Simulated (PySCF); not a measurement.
Here is a job for PySCF.
```python
from pyscf import gto, scf, dft, tdscf

mol = gto.Mole()
mol.atom = '''
    O    -0.000000   -0.000000   -1.029179
    Si    0.000000    0.000000    0.452284
    H     0.000000    0.000000    1.901455
'''
mol.basis = 'cc-pvdz'
mol.charge = 1
mol.spin = 0
mol.verbose = 4
mol.build()

mf = dft.RKS(mol)
mf.xc = 'b3lyp'
mf.kernel()
td = mf.TDA()
td.nstates = 5
td.kernel()
td.analyze()
```

Q: Give the HOMO energy at the level B3LYP/cc-pVDZ, TDA in PySCF.

A: -17.04 eV

Q: Give the lowest excitation energy found at the level B3LYP/cc-pVDZ, TDA.

A: 5.60 eV
